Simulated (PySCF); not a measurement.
## Finite-field polarisability of Rh (rhodium, neutral)

[Kr] 4d8 5s1, high-spin 4F determinant. All numbers are calculated (PySCF 2.14, a scalar-relativistic core potential, in aug-cc-pVDZ-PP with ECP28MDF). Frozen: 4s2 4p6. Energy changes in a uniform field (μhartree):

| axis | F (au) | HF | MP2 | CCSD | CCSD(T) |
| --- | --- | --- | --- | --- | --- |
| x | 0.0015 | -99.651 | -53.859 | -71.792 | -69.701 |
| x | 0.003 | -398.825 | -215.896 | -287.347 | -278.990 |
| y | 0.0015 | -99.651 | -53.859 | -71.792 | -69.701 |
| y | 0.003 | -398.825 | -215.896 | -287.347 | -278.990 |
| z | 0.0015 | -99.651 | -53.859 | -71.792 | -69.701 |
| z | 0.003 | -398.825 | -215.896 | -287.347 | -278.990 |

(1) Derive α along x at CCSD(T) from the two fields.

(2) And the mean polarisability at each level?

A double-zeta set is small for polarisabilities.

Answers

(1) With ΔE = −αF²/2 − γF⁴/24, α = −(16 ΔE(F) − ΔE(2F))/(6F²) = 61.94 bohr³.

(2) HF 88.56, MP2 47.84, CCSD 63.80, CCSD(T) 61.94 bohr³. Reference: 66 ± 10 bohr³ (recommended; Schwerdtfeger and Nagle, table of static dipole polarizabilities (2023 update)).
